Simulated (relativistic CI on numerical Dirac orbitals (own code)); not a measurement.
Method of calculation: Dirac-Coulomb-Breit CI, KLI orbitals optimised for each configuration, model QED (radiative potential, 1s self-energy scaled to tabulated hydrogen-like ionisation energies), unscaled Slater integrals (own radial code, finite nucleus).

The strongest absorption lines from the ground level of an ion, among the configurations computed and to levels below about 1290 eV (vacuum wavelength in Å, gf): 10.085 (0.49), 18.182 (3.9), 18.381 (0.95), 19.166 (1.1), 31.645 (3.9), 33.972 (1.1), 34.797 (1.8), 36.102 (0.66).

Question: Which ion is it?
A. Bk60+
B. Fr50+
C. Bk62+
D. Bk58+

Answer: A. Bk60+ has 37 electrons and the ground level 4s²4p⁶4d ²D3/2; the strongest line goes to 4s²4p⁶4f ²F°5/2. The pattern of lines fixes the number of electrons, and along that sequence the line energies rise steadily with the charge (about as its square where n changes within one kind of shell, about linearly where n is kept but much faster in heavy ions where fine structure, which grows about as Z⁴, sets the gap, and irregularly where shells cross), which fixes Z. Configurations outside the model, such as inner-shell arrays, can give stronger lines. At this charge energies of transitions that change n are usually good to better than 1 %, and those within a shell (Δn = 0) to a few per cent.

LS names give the leading component of a level, which can be under half, so a name can repeat, a term be missing and a line seem to break the LS rules.

Time and hardware: the run behind this took 1.7 s of wall time on one thread of Arm Neoverse V1. The host was shared with other jobs.
